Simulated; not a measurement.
Coupled-cluster diagnostics for trans-Ge(py)2F4 (C₁₀H₁₀F₄GeN₂).

Geometry of the singlet (PBE-D4/def2-SVP):

```xyz
27

Ge    0.0009   -0.0016    0.0078
N    -0.4177    1.9603    0.4547
C     0.3981    2.9279   -0.0019
C     0.1414    4.2739    0.2771
C    -0.9868    4.6016    1.0448
C    -1.8229    3.5751    1.5105
C    -1.5045    2.2511    1.1929
H     1.2558    2.5789   -0.5953
H     0.8196    5.0501   -0.1050
H    -1.2138    5.6532    1.2791
H    -2.7153    3.7928    2.1144
H    -2.1008    1.3846    1.5141
N     0.4188   -1.9625   -0.4443
C    -0.0852   -2.4994   -1.5705
C     0.1808   -3.8288   -1.9130
C     0.9853   -4.5988   -1.0588
C     1.4991   -4.0172    0.1105
C     1.1926   -2.6816    0.3891
H    -0.7035   -1.8228   -2.1783
H    -0.2400   -4.2496   -2.8373
H     1.2115   -5.6480   -1.3039
H     2.1331   -4.5883    0.8036
H     1.5504   -2.1448    1.2799
F     1.7332    0.2699    0.4306
F    -1.7315   -0.2733   -0.4159
F     0.3453    0.4637   -1.7013
F    -0.3438   -0.4665    1.7162
```

Correlated methods freeze 25 core orbitals; core or outer-core shells of Ge are correlated, in sets that lack core-valence functions.

Q: Estimate the CCSD(T) correlation energy, the shares of MP2 and (T), T1 and the reference's ⟨S²⟩ for: charge 0, singlet, own geometry in def2-SVP; and the rough time on 2 threads of AMD EPYC 7R13 on a shared host and a share (18 GiB) of an NVIDIA H100 80GB HBM3.

A: 
| state | basis | correlation (eV) | MP2 share (%) | (T) share (%) | T1 | ⟨S²⟩ (pure) | wall time | remarks |
| --- | --- | --- | --- | --- | --- | --- | --- | --- |
| charge 0, singlet, own geometry | def2-SVP | -74.983 | 94.4 | 3.5 | 0.014 | 0.00 (0.00) | 20 s | restricted SCF unstable |
Customary marks for T1 are 0.02 (closed shells), 0.045 (open shells) and about 0.05 (3d metals). T1 stays under 0.02 throughout.
